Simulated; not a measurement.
Results of a calculation; reference values are marked as such.
Exchange energies: the exact (Fock) value of the Kohn-Sham orbitals and density-functional approximations, as 100 (|E| - |E exact|)/|E exact|, negative where the magnitude is too small. Species: Ra2+ [Rn]; Zr22+ [Ar]; B2+ [He] 2s1. Code: a radial shooting solver on a logarithmic mesh with Libxc functionals. Model: non-relativistic Kohn-Sham, r2SCAN, spin-polarised, spherical densities, point nucleus; meta-GGA in the generalised Kohn-Sham scheme. Every spin shell is full or empty, so the densities are truly spherical. Functionals are evaluated on that one density, not self-consistently.

exact (hartree): Ra2+ -401.146; Zr22+ -81.8773; B2+ -3.22623
LDA: Ra2+ -3.70; Zr22+ -6.68; B2+ -13.39
B88: Ra2+ +0.01; Zr22+ +0.12; B2+ -0.33
PBE: Ra2+ -0.39; Zr22+ -0.44; B2+ -1.31
PBEsol: Ra2+ -1.79; Zr22+ -2.94; B2+ -5.63
PW91: Ra2+ -0.01; Zr22+ -0.01; B2+ -1.00
PW86: Ra2+ -0.47; Zr22+ +0.27; B2+ +0.42
OPTX: Ra2+ +1.94; Zr22+ +0.58; B2+ -0.14
WC: Ra2+ -0.65; Zr22+ -1.21; B2+ -3.35
G96: Ra2+ +0.42; Zr22+ +0.36; B2+ -0.13
APBE: Ra2+ +0.17; Zr22+ +0.53; B2+ +0.25
MS2: Ra2+ -0.71; Zr22+ -0.13; B2+ +0.44
Tao-Mo: Ra2+ -0.88; Zr22+ -0.39; B2+ +0.49
TASK: Ra2+ -1.79; Zr22+ -2.72; B2+ -1.35
MVS: Ra2+ +0.04; Zr22+ -0.15; B2+ -0.17

Time and hardware: 3 timed runs behind this took 0.14 to 0.41 s of wall time each, on one thread (processor not recorded).
